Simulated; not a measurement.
Polarisabilities and homonuclear dispersion coefficients (atomic units). Level of theory: scalar-relativistic Kohn-Sham, LDA (Slater exchange, VWN5 correlation), spin-unpolarised, spherical densities, finite nucleus; Fermi nuclear charge, rms radius of each element as measured or else 0.836 A^(1/3) + 0.57 fm (a radial shooting solver on a logarithmic mesh with Libxc functionals). Response by self-consistent Sternheimer equations with the Hartree and adiabatic LDA kernel, the relativistic mass of each level held fixed and spin-orbit coupling left out. For heavy and open-shell atoms this level of theory can miss by tens of per cent. "Uncoupled" leaves out the induced potential. Quadrupole and octupole values are given only where no p, d or f shell is open.

| species | configuration | alpha1 (bohr^3) | alpha1, uncoupled | alpha2 (bohr^5) | alpha3 (bohr^7) | C6 | C8 | recommended alpha1 |
|---|---|---|---|---|---|---|---|---|
| Cd+ | [Kr] 4d10 5s1 | 20.56 | 34.06 | 105.7 | 1128 | 123.1 | 3501 | - |
| Li+ | [He] | 0.2149 | 0.2297 | 0.1429 | 0.2337 | 0.09109 | 0.3326 | - |
| Sr+ | [Kr] 5s1 | 78.26 | 106.3 | 1497 | 16170 | 638.2 | 50030 | - |
| Fr+ | [Rn] | 20.49 | 34.83 | 126.0 | 1598 | 211.8 | 6816 | - |
| Ho | [Xe] 4f11 6s2 | 139.8 | 266.3 | - | - | 1994 | - | 165 +/- 10 |
| Cm+ | [Rn] 5f7 7s2 | 62.63 | 115.7 | - | - | 740.4 | - | - |
| Sr | [Kr] 5s2 | 178.3 | 326.1 | 4483 | 110100 | 2755 | 348500 | 197.2 +/- 0.2 |
| Cl3+ | [Ne] 3s2 3p2 | 4.307 | 7.250 | - | - | 11.68 | - | - |

Recommended values: Schwerdtfeger and Nagle, table of static dipole polarisabilities (2023 update), measured or computed.

Beside tabulated values, note that spin-unpolarised runs miss the spin-polarisation part of the exchange energy of open shells.

Timing: 8 timed runs behind this needed 0.08 to 1.3 s of wall time each (median 0.69 s), on one thread (processor not recorded).
